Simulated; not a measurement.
Ne I, 10 electrons, occupied as [He] 2s2 2p5 4s1 (not the ground configuration). All-electron calculation, scalar-relativistic Kohn-Sham, BLYP, spin-unpolarised, spherical densities, finite nucleus; Fermi nuclear charge, rms radius 3.0055 fm. Program: a radial shooting solver on a logarithmic mesh with Libxc functionals.

Normalised radial functions P(r) = r R(r), r in bohr:

r	2s	2p
0.005038	0.0723	0.0008
0.006666	0.0940	0.0014
0.00875	0.1207	0.0023
0.01158	0.1551	0.0040
0.0152	0.1960	0.0067
0.02011	0.2462	0.0114
0.0266	0.3040	0.0194
0.03492	0.3649	0.0320
0.0462	0.4264	0.0530
0.06065	0.4749	0.0851
0.08024	0.4968	0.1358
0.1062	0.4674	0.2109
0.1394	0.3653	0.3131
0.1844	0.1647	0.4510
0.242	-0.1239	0.6112
0.3202	-0.4839	0.7846
0.4237	-0.8316	0.9327
0.5562	-1.0588	1.0094
0.7359	-1.0963	0.9828
0.9659	-0.9352	0.8504
1.278	-0.6449	0.6376
1.691	-0.3501	0.4048
2.22	-0.1468	0.2142
2.937	-0.0418	0.0856
3.855	-0.0078	0.0249
5.1	-0.0007	0.0043
6.749	0.0000	0.0004
8.858	0.0000	0.0000
11.72	0.0000	0.0000
15.38	0.0000	0.0000
20.36	0.0000	0.0000
26.93	0.0000	0.0000

2s: eigenvalue -52.149 eV, 1 radial node at r = 0.217 bohr, <r> = 0.865 bohr, 90 % of the charge inside 1.38 bohr. 2p: eigenvalue -28.937 eV, 0 radial nodes, <r> = 0.885 bohr, 90 % of the charge inside 1.53 bohr.

Run time: the run behind this needed 0.34 s of wall time on one thread (processor not recorded).
